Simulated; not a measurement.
Task: All-electron calculation, non-relativistic Kohn-Sham, LB94 model potential, spin-polarised, spherical densities, point nucleus. Program: a radial shooting solver on a logarithmic mesh with Libxc functionals. Response by self-consistent Sternheimer equations with the Hartree and adiabatic LDA kernel. Estimate the static dipole polarisabilities of Ne ([Ne]) and Mg2+ ([Ne]) and the C6 coefficients of the three pairs.

Result: alpha = 2.591 and 0.4979 bohr^3; C6 = 6.104 (Ne-Ne), 1.760 (Ne-Mg2+), 0.6014 (Mg2+-Mg2+) hartree bohr^6.

Run times: of two timed runs behind this, the shorter took 0.25 s of wall time and the longer 3 s, on one thread (processor not recorded).
